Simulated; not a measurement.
Problem. Coherent X-ray form factor from a spherical all-electron density. All-electron calculation, scalar-relativistic Kohn-Sham, SCAN, spin-polarised, spherical densities, finite nucleus; meta-GGA in the generalised Kohn-Sham scheme; Fermi nuclear charge, rms radius of each element as measured or else 0.836 A^(1/3) + 0.57 fm. Program: a radial shooting solver on a logarithmic mesh with Libxc functionals.

sin(theta)/lambda (1/angstrom),f0 (electrons)
0.05,56.912
0.1,56.648
0.15,56.212
0.2,55.611
0.25,54.852
0.3,53.945
0.4,51.736
0.5,49.095
0.6,46.145
0.8,39.816
1,33.645
1.25,27.060
1.5,22.145
2,16.512

The species is in the configuration that NIST lists as its ground one. Which atom or ion scatters so?

Solution. The radium ion Ra31+, [Kr] 4d10 4f11. Extrapolating in s^2 from the first two rows gives f0(0) = 57.0, near the electron count 57; among species with that count, the fall with angle is slower the higher Z, and the table is that of Z = 88; from so few rows the species is fixed only to a neighbour or two.

Time and hardware: the calculation behind this took 0.18 s on one thread (processor not recorded).
